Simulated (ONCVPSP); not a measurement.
## actinium: variants of one ONCV potential

Base potential:

Ac, optimised norm-conserving Vanderbilt (ONCV), made with ONCVPSP 4.0.1 (PBEsol, scalar-relativistic). Core [Xe] 4f14 5d10, reference 6s2 6p6 6d1 7s2. Waves: 6s+7s: rc 2.55 bohr, ncon 4, nbas 8, qcut 5 1/bohr, 2 projectors; 6p: rc 3.00 bohr, ncon 4, nbas 7, qcut 5.1 1/bohr, 3 projectors, debl 2.9 Ha; 6d: rc 4.00 bohr, ncon 5, nbas 10, qcut 3.3 1/bohr, 2 projectors, debl 1 Ha; f scattering state at 0.38 Ha: rc 3.85 bohr, ncon 4, nbas 7, qcut 2.5 1/bohr, 1 projector. Local part: polynomial inside 1.95 bohr (lpopt 5, dvloc0 0 Ha). Core correction: none.

In the f channel the program set the typed energies aside and used 0.000 Ha.

All-electron outer shells of the reference configuration (PBEsol, scalar-relativistic, ld1.x):

| shell | level (eV) | outermost node (bohr) | outermost maximum (bohr) |
| --- | --- | --- | --- |
| 5d | -80.10 | 0.45 | 0.86 |
| 6s | -40.65 | 0.83 | 1.45 |
| 6p | -20.14 | 0.95 | 1.75 |
| 7s | -3.97 | 1.90 | 3.76 |
| 6d | -2.27 | 1.17 | 2.65 |

Cutoffs, loose and tight: the cutoffs (Ha) at which the residual kinetic energy of the hardest occupied pseudo-wave falls to 1 and 0.1 mHa per electron. They do not see the model core or the augmentation charge, which bear on the density cutoff. Test errors are all-electron minus pseudo excitation energies from the reference, over the configurations 6s2 6p6 6d1 7s1; 6s2 6p6 6d1 7s0; 6s2 6p6 6d0 7s0; 6s2 6p6 6d1 7s1.5. A dash means not determined; rows that change the core or the reference have their own tests. The largest error is taken over the tests solved by every variant that gives reliable tests at all: 6s2 6p6 6d1 7s0; 6s2 6p6 6d1 7s1; 6s2 6p6 6d1 7s1.5.

| change | outcome | cutoff, loose | cutoff, tight | bound ghosts | GHOST(+) flags above zero | largest test error (meV) |
| --- | --- | --- | --- | --- | --- | --- |
| base | generated, projector energies reset by the program | 8.4 Ha | 10 Ha | none | s, p, f | -8.2 |
| d: debl 0.2 | generated, projector energies reset by the program | 8.4 Ha | 10 Ha | none | s, p, f | -8.2 |
| d: debl 0.3 | generated, projector energies reset by the program | 8.4 Ha | 10 Ha | none | s, p, f | -8.2 |
| d: debl 0.55 | generated, projector energies reset by the program | 8.4 Ha | 10 Ha | none | s, p, f | -8.2 |
| d: debl 1.1 | generated, projector energies reset by the program | 8.4 Ha | 10 Ha | none | s, p, f | -8.1 |
| d: debl 1.55 | generated, projector energies reset by the program | 8.4 Ha | 10 Ha | none | s, p, f | -8.1 |
| d: debl 2.8 | generated, projector energies reset by the program | 8.4 Ha | 10 Ha | none | s, p, f | -8.1 |

**Question.** What comes out with this change to the base: d: debl 4.65?

**Answer.** outcome: generated, projector energies reset by the program; cutoff, loose: 8.4 Ha; cutoff, tight: 10 Ha; bound ghosts: none; GHOST(+) flags above zero: s, p, d, f; largest test error (meV): -50.

Reading the sweep of the debl of the d channel (base included, trends over the rows without a ghost): The loose cutoff stays near 8.4 Ha.

Timing: 8 timed runs behind this took 7.2 to 8 s of wall time each (median 7.8 s), on one thread (processor not recorded).
